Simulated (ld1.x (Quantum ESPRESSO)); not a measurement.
## Pseudopotential generation for oxygen (O): PAW, PBE, scalar-relativistic.

ld1.x (Quantum ESPRESSO) 7.5 was run on this input:

```
&input
   title='O', zed=8., rel=1, dft='PBE', iswitch=3,
   config='[He] 2s2 2p3',
   nld=2, rlderiv=1.40, eminld=-5.0, emaxld=5.0, deld=0.02
 /
 &inputp
   pseudotype=3, lpaw=.true., tm=.true., lloc=-1, rcloc=1.20,
   nlcc=.true., new_core_ps=.true.,
   which_augfun='PSQ', rmatch_augfun_nc=.true.,
   file_pseudopw='O.UPF', file_wfcaegen='ae.wfc', file_wfcncgen='nc.wfc', file_beta='beta', file_chi='chi', file_wfcusgen='us.wfc'
 /
4
2S  1  0   2.00   0.00  0.45  0.65  0.0
2S  1  0   0.00  -1.70  0.45  0.65  0.0
2P  2  1   3.00   0.00  1.10  1.30  0.0
2P  2  1   0.00  -1.40  1.10  1.30  0.0
 &test
   configts(1)='2s2 2p3'
 /
```

Command:

```bash
ld1.x < O.in > O.out
```

The program printed (shortened: banner, matrices, multipoles, cross overlaps and the repeated all-electron block are left out):

```
Program LD1 v.7.5
     --------------------------- All-electron run ----------------------------

     O
     scalar relativistic calculation

     atomic number is  8.00
     dft =PBE   lsd =0 sic =0 latt =0  beta=0.20 tr2=1.0E-14
     Exchange-correlation= PBE
                           (   1   4   3   4   0   0   0)
     mesh =1095 r(mesh) =  99.04343 a.u. xmin = -7.00 dx = 0.01250
     1 Ry =  13.60569312 eV, c = 137.03599908

     n l     nl                  e(Ry)          e(Ha)          e(eV)
     1 0     1S 1( 2.00)       -39.2164       -19.6082      -533.5659
     2 0     2S 1( 2.00)        -2.9152        -1.4576       -39.6637
     2 1     2P 1( 3.00)        -1.7970        -0.8985       -24.4501

     final scf error:  5.6E-15 reached in  20 iterations

     Etot =    -148.796508 Ry,     -74.398254 Ha,   -2024.479621 eV

     Ekin =     148.639509 Ry,      74.319755 Ha,    2022.343546 eV
     Encl =    -345.342767 Ry,    -172.671384 Ha,   -4698.627716 eV
     Eh   =      63.571292 Ry,      31.785646 Ha,     864.931491 eV
     Exc  =     -15.664541 Ry,      -7.832271 Ha,    -213.126942 eV

     normalization and overlap integrals

     s(1S/1S) =  1.000000  <r> =   0.1995  <r2> =    0.0538  r(max) =   0.1298
     s(2S/2S) =  1.000000  <r> =   1.0844  <r2> =    1.4128  r(max) =   0.8569
     s(2P/2P) =  1.000000  <r> =   1.1098  <r2> =    1.5738  r(max) =   0.7851

     ------------------------ End of All-electron run ------------------------

     --------------------- Generating PAW atomic setup --------------------

      Generating local potential from pseudized AE potential:
      Matching radius rcloc =   1.2000

      Local pseudo, rcloc= 1.186 Estimated cut-off energy=    16.76 Ry

      Computing core charge for nlcc:

       r > 0.34 : true rho core
      Core charge pseudized with two Bessel functions
      Integrated core pseudo-charge :   1.34
      Wfc-us  2S rcutus= 0.651  Estimated cut-off energy=    97.85 Ry
      Wfc-us  2S rcutus= 0.651  Estimated cut-off energy=    99.38 Ry
      Wfc-us  2P rcutus= 1.311  Estimated cut-off energy=    45.75 Ry
      Wfc-us  2P rcutus= 1.311  Estimated cut-off energy=    47.59 Ry

     Required augmentation: PSQ   radius:    1.300000

     Q pseudized with Bessel functions
     Expected ecutrho=     820.5456 due to l1=  0   l2=  1

     Estimated PAW energy =  -39.950504 Ryd

     ------------------- End of pseudopotential generation -------------------

     Computing logarithmic derivative in   1.40400
     Computing logarithmic derivative in   1.40400
     Computing the partial wave expansion
     R is outside the sphere for l=    0 j= 0.00
     R is outside the sphere for l=    0 j= 0.00
     R is outside the sphere for l=    1 j= 0.00
     R is outside the sphere for l=    1 j= 0.00

     ---------------------- Testing the pseudopotential ----------------------

     O
     scalar relativistic calculation

     atomic number is  8.00   valence charge is  6.00
     dft = SLA  PW   PBX  PBC   lsd =0 sic =0 latt =0  beta=0.20 tr2=1.0E-14
     mesh =1095 r(mesh) =  99.04343 xmin = -7.00 dx = 0.01250

     n l     nl             e AE (Ry)        e PS (Ry)    De AE-PS (Ry)
     1 0     2S   1( 2.00)       -2.91523       -2.91525        0.00002
     2 1     2P   1( 3.00)       -1.79705       -1.79706        0.00001

     eps = 1.5E-16  iter =  9

     Etot =    -148.796508 Ry,     -74.398254 Ha,   -2024.479621 eV
     Etotps =   -39.950548 Ry,     -19.975274 Ha,    -543.554895 eV

     Ekin =      32.021915 Ry,      16.010958 Ha,     435.680354 eV
     Encl =     -77.144721 Ry,     -38.572360 Ha,   -1049.607395 eV
     Ehrt =      20.836791 Ry,      10.418395 Ha,     283.498980 eV
     Ecxc =     -15.664533 Ry,      -7.832267 Ha,    -213.126834 eV
     (Ecc =      -4.430310 Ry,      -2.215155 Ha,     -60.277433 eV)

     ---------------------- End of pseudopotential test ----------------------
```

Generation and configuration tests took about 0.85 s on one core of a shared server CPU.
